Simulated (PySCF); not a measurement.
**Correlation energy of At⁻ (astatine, charge -1)**

[Rn], closed-shell 1S. Computed with PySCF 2.14 in aug-cc-pVTZ-PP with one added diffuse shell each of d, f type with ECP60MDF (6s5p5d3f, 67 functions), with scalar relativity through the core potential. Frozen: 5s2 5p6 5d10; 8 electrons correlated.

MP2 pair energies summed by pair of shells (mhartree):

```
 pair  energy  share (%)
6p-6p  -95.10       71.7
6s-6p  -32.14       24.2
6s-6s   -5.36        4.0
```

Total MP2 correlation energy: -132.60 mhartree.

Same-spin part -32.75 and opposite-spin part -99.85 mhartree; SCS-MP2 scales them by 1/3 and 6/5 to -130.74 mhartree.
